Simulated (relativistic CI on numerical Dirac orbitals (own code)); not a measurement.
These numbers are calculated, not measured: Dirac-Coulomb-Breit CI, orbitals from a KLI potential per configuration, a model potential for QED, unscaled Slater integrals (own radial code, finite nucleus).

CI space (outside the closed core [Kr] 4d10): 4f14 5s2 5p6, 4f14 5s2 5p5 5d, 4f14 5s2 5p5 5f, 4f14 5s 5p6 5d, 4f14 5s2 5p5 5g, 4f14 5s 5p6 5f, 4f14 5s2 5p5 6s, 4f14 5s 5p6 5g, 4f14 5s2 5p5 6p, 4f13 5s2 5p6 5d, 4f14 5s2 5p5 6d, 4f14 5s 5p6 6s, 4f14 5s 5p6 6p, 4f14 5s2 5p5 6f, 4f14 5p6 5d 5f, 4f14 5s2 5p5 7s, 4f14 5p6 5d2, 4f14 5p5 5d3, 4f14 5p5 5d2 5f, 4f14 5p5 5d2 5g, 4f14 5p5 5d2 6s, 4f14 5p6 5f2, 4f14 5p5 5d 5f2, 4f14 5p5 5f3, 4f14 5p5 5f2 5g, 4f14 5p5 5f2 6s, 4f14 5p6 5g2, 4f14 5p5 5d 5g2, 4f14 5p5 5f 5g2, 4f14 5p5 5g3, 4f14 5p5 5g2 6s. Double excitations out of closed p, d and f shells are left out; levels of such configurations are missing from the list, as are those of other unlisted configurations, and high levels can miss mixing partners. These lack a partner that the ground configuration has and come out too high: 4f14 5s2 5p5 6p, 4f13 5s2 5p6 5d, 4f14 5s2 5p5 6d, 4f14 5s2 5p5 6f, 4f14 5s2 5p5 7s.

At this charge energies of transitions that change n are usually good to better than 1 %, and those within a shell (Δn = 0) to a few per cent.

Outline of the computed level scheme of No XXXV. Lowest level of each configuration: 4f14 5s2 5p6 1S_0 at 0.000 eV; 4f14 5s2 5p5 5d 3P°_0 at 128.364 eV; 4f14 5s2 5p5 5f 3D_1 at 322.905 eV; 4f14 5s 5p6 5d 3D_1 at 369.532 eV; 4f14 5s2 5p5 6s 3P°_2 at 376.489 eV; 4f14 5s2 5p5 6p 3P_1 at 420.109 eV; 4f14 5s2 5p5 5g 3F°_2 at 491.739 eV.

Some strong electric-dipole decays among the lowest 45 levels: 4f14 5s2 5p5 5d 1P°_1 → 4f14 5s2 5p6 1S_0 (4.3e+12 s⁻¹); 4f14 5s2 5p5 6s 1P°_1 → 4f14 5s2 5p6 1S_0 (2.4e+12 s⁻¹); 4f14 5s 5p6 5d 3D_2 → 4f14 5s2 5p5 5d 3F°_3 (1.7e+12 s⁻¹); 4f14 5s 5p6 5d 3D_3 → 4f14 5s2 5p5 5d 3F°_4 (1.5e+12 s⁻¹); 4f14 5s 5p6 5d 3D_1 → 4f14 5s2 5p5 5d 3P°_1 (1.5e+12 s⁻¹); 4f14 5s2 5p5 5d 1P°_1 → 4f14 5s2 5p6 1S_0 (1.4e+12 s⁻¹); 4f14 5s2 5p5 6p 3D_2 → 4f14 5s2 5p5 5d 3F°_3 (1.3e+12 s⁻¹); 4f14 5s2 5p5 5f 3G_3 → 4f14 5s2 5p5 5d 3F°_2 (1.2e+12 s⁻¹).

LS names give the leading component of a level, which can be under half, so a name can repeat, a term be missing and a line seem to break the LS rules.

Cost: the run behind this took 5.2 s of wall time on one thread of Intel Xeon 6975P-C (Granite Rapids). The host was shared, so the time is rough.
